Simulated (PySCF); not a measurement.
The multiplicity was assumed; other spin states weren't computed.

Excitations are Tamm–Dancoff values on a coarser integration grid. The basis has no diffuse functions, so Rydberg states are missing or too high.

**C2H10CuN2 (charge +1) (charge 1, multiplicity 1)**

Method: TPSSh-D3(BJ)/def2-TZVP // r2SCAN-D4/def2-SVP (PySCF).

```json
{
 "HOMO": "-10.85 eV",
 "LUMO": "-5.02 eV",
 "HOMO–LUMO gap": "5.83 eV",
 "S1 excitation (TDA)": "5.15 eV",
 "S1 oscillator strength": "0.031",
 "T1 excitation (TDA)": "4.31 eV",
 "S1–T1 gap (TDA)": "0.84 eV",
 "charge on the central atom (Mulliken)": "0.15 e",
 "charge on the central atom (meta-Löwdin)": "0.74 e",
 "total_energy": "-1832.2173 Ha",
 "cost": "around 90 core-minutes (rough)"
}
```

```xyz
15

Cu    -0.0023     0.0097    -0.0615
C     -0.0044     0.6853     1.8432
C     -0.0016    -0.7015     1.8313
H      0.9254     1.2475     1.9964
H      0.9297    -1.2627     1.9782
H     -0.9364     1.2437     1.9968
H     -0.9313    -1.2660     1.9763
N     -0.0048     1.6323    -1.2748
H      0.7912     1.6767    -1.9183
H     -0.8388     1.7081    -1.8652
H      0.0289     2.5049    -0.7403
N      0.0069    -1.6128    -1.2772
H     -0.7255    -2.2783    -1.0119
H     -0.1201    -1.4494    -2.2799
H      0.8833    -2.1374    -1.1932
```
Charge +1, spin multiplicity 1.
